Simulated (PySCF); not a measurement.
Structure problem from calculated spectra and properties.

Formula: C4H8F2O2.

- Couplings: largest of the computed one-bond spin–spin couplings (means over like bonds): 19F–13C -283.6, 19F–13C -275.5, 13C–1H +178.2, 13C–1H +177.3, 13C–1H +175.9, 13C–1H +153.0, 13C–1H +148.6 (×3), 13C–1H +147.7 Hz [B3LYP/pcJ-1, spin–dipole term left out for some pairs]
- 1H NMR: chemical shifts (computed TMS as zero) by class: 5.28 (1 H), 5.16 (1 H), 5.02 (1 H), 3.64 (1 H), 3.51 (3 H), 3.46 (1 H) ppm [GIAO B97-2/pcSseg-1]
- UV, first state: lowest singlet excitation: 8.28 eV (150 nm, f = 0.025) [TDDFT CAM-B3LYP/def2-SVPD]
- Valence photoelectron: vertical ionisation energy: 10.87 eV [ΔSCF CAM-B3LYP/def2-SVPD]
- 13C NMR: chemical shifts (computed TMS as zero) by class: 113.3 (1 C), 103.2 (1 C), 67.6 (1 C), 56.0 (1 C) ppm [GIAO B97-2/pcSseg-1]
- Dipole: 2.72 D [CAM-B3LYP/def2-SVPD]
- Polarisability: 61.5 au [CAM-B3LYP/def2-SVPD]
- Rotational structure: rotational constants A, B, C: 5.630, 0.909, 0.866 GHz [PBE0-D3(BJ)/def2-SVP]
- XPS: C1s 292.6, C1s 292.7, C1s 294.6, C1s 294.6, O1s 539.2, O1s 539.4, F1s 692.5, F1s 692.5 eV [ΔSCF SCAN, pcX-2 on the ionised atom, pcseg-1 elsewhere, spin-free X2C]
- Triplet: lowest triplet excitation (Tamm–Dancoff): 8.07 eV [TDA CAM-B3LYP/def2-SVPD]

The electronic properties come from PySCF, for the isolated species, density fitting. Levels stand in brackets. One conformer (not necessarily the lowest) at the PBE0-D3(BJ)/def2-SVP geometry, without solvent, vibrations or thermal averaging. Each NMR value is the plain mean over a class of atoms that symmetry, rotation or inversion makes alike.

Problem. Give a SMILES that accounts for the data.

Solution. Numbering: `[CH3:1][O:2][C@@H:3]([F:4])[CH2:5][O:6][CH2:7][F:8]`. Its formula, C4H8F2O2, gives 0 degrees of unsaturation, so no ring and no π bond. 4 carbons fall into 4 classes; from least to most shielded: sp3 C–F carbon [C3] (113.3 ppm), sp3 C–F carbon [C7] (103.2 ppm), sp3 carbon bound to oxygen [C5] (67.6 ppm), methoxy carbon [C1] (56.0 ppm). Hydrogen classes from least to most shielded: 1 H on an sp3 C–F carbon, C7 (5.28 ppm), 1 H on an sp3 C–F carbon, C7 (5.16 ppm), 1 H on an sp3 C–F carbon, C3 (5.02 ppm), 1 H on an sp3 carbon bound to oxygen, C5 (3.64 ppm), 3 H on a methoxy carbon, C1 (3.51 ppm, a mean of values up to 0.7 ppm apart in this geometry), 1 H on an sp3 carbon bound to oxygen, C5 (3.46 ppm). The couplings run between: -283.6 Hz, alkyl fluorine [F8] and sp3 C–F carbon [C7]; -275.5 Hz, alkyl fluorine [F4] and sp3 C–F carbon [C3]; +178.2 Hz, sp3 C–F carbon [C7] and its hydrogen; +177.3 Hz, sp3 C–F carbon [C7] and its hydrogen; +175.9 Hz, sp3 C–F carbon [C3] and its hydrogen; +153.0 Hz, sp3 carbon bound to oxygen [C5] and its hydrogen; +148.6 Hz, methoxy carbon [C1] and its hydrogen (with 2 like pairs); +147.7 Hz, sp3 carbon bound to oxygen [C5] and its hydrogen. The core levels belong to: C1s 292.6 eV, sp3 carbon bound to oxygen [C5]; C1s 292.7 eV, methoxy carbon [C1]; C1s 294.6 eV, sp3 C–F carbon [C7]; C1s 294.6 eV, sp3 C–F carbon [C3]; O1s 539.2 eV, ether oxygen [O6]; O1s 539.4 eV, ether oxygen [O2]; F1s 692.5 eV, alkyl fluorine [F4]; F1s 692.5 eV, alkyl fluorine [F8]. The first electron is taken from the HOMO, whose largest Löwdin shares are 0.43 on an ether oxygen, 0.11 on the sp3 carbon bound to oxygen, 0.10 on an sp3 C–F carbon and 0.07 on an sp3 C–F carbon. The optimised geometry has point group C1 and is an asymmetric top. Structure: `CO[C@@H](F)COCF`. Computed isomers that give other values at the same levels: `COC(OC)C(F)F` (13C chemical shifts (computed TMS as zero) by class: 117.2 (1 C), 103.4 (1 C), 56.2 (2 C) ppm); `CC(OCF)OCF` (13C chemical shifts (computed TMS as zero) by class: 100.4 (2 C), 98.0 (1 C), 24.0 (1 C) ppm); `CO[C@@H](F)[C@H](F)OC` (13C chemical shifts (computed TMS as zero) by class: 109.6 (2 C), 56.2 (2 C) ppm). The assignments are read from this structure; whether some other isomer fits the data as well wasn't checked. The mirror image fits equally.

The values belong to the conformer `[CH3:1][O:2][C@@H:3]([F:4])[CH2:5][O:6][CH2:7][F:8]`: C1–O2–C3–F4 68°, O2–C3–C5–O6 178°, C3–C5–O6–C7 97°, C5–O6–C7–F8 74°.

Run times: 8 timed runs behind this (inputs of 16 atoms) took 17 s to 4.9 min of wall time each (median 54 s), on one thread of Arm Neoverse N1 or Arm Neoverse V2. Of these: B97-2/pcSseg-1 NMR shielding (4 runs), 17 to 36 s each; B3LYP/pcJ-1 indirect spin-spin coupling, 74 s; PBE0-D3(BJ)/def2-SVP geometry optimisation, 82 s; TDDFT CAM-B3LYP/def2-SVPD, 4.9 min. The times give a sense of scale, and aren't a controlled comparison. The hosts were shared with other jobs, which can slow a run.
